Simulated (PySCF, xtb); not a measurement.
Sn(Me)2(OH)(NMe2) (C₄H₁₃NOSn), SMILES C[N](C)[Sn]([CH3])([CH3])[OH]. Other conformers were not sampled.

Harmonic wavenumbers (cm⁻¹) from GFN2-xTB in xtb 6.7.1 at its own minimum, in rising order: 36, 54, 77, 83, 97, 102, 132, 145, 217, 219, 239, 254, 264, 325, 399, 466, 473, 485, 678, 690, 722, 734, 788, 962, 1049, 1085, 1133, 1178, 1208, 1222, 1230, 1413, 1422, 1422, 1428, 1436, 1440, 1475, 1484, 1499, 1508, 2865, 2875, 2944, 2950, 3005, 3014, 3021, 3027, 3034, 3047, 3053, 3060, 3660.

Problem. What does B3LYP-D3(BJ)/def2-SVP (PySCF) give at its own minimum? (Estimate from the structure and the level; the computed values follow.)

Solution. 42, 59, 74, 89, 114, 125, 149, 151, 163, 204, 242, 262, 274, 303, 501, 530, 538, 585, 711, 730, 763, 778, 812, 988, 1088, 1115, 1159, 1207, 1213, 1241, 1274, 1431, 1434, 1436, 1437, 1439, 1450, 1452, 1463, 1484, 1500, 2917, 2930, 2982, 2988, 3047, 3051, 3085, 3086, 3155, 3156, 3158, 3165, 3834. Paired by order, the mean absolute difference is 38 cm⁻¹ and the zero-point energies are 101.3 and 103.7 kcal/mol.
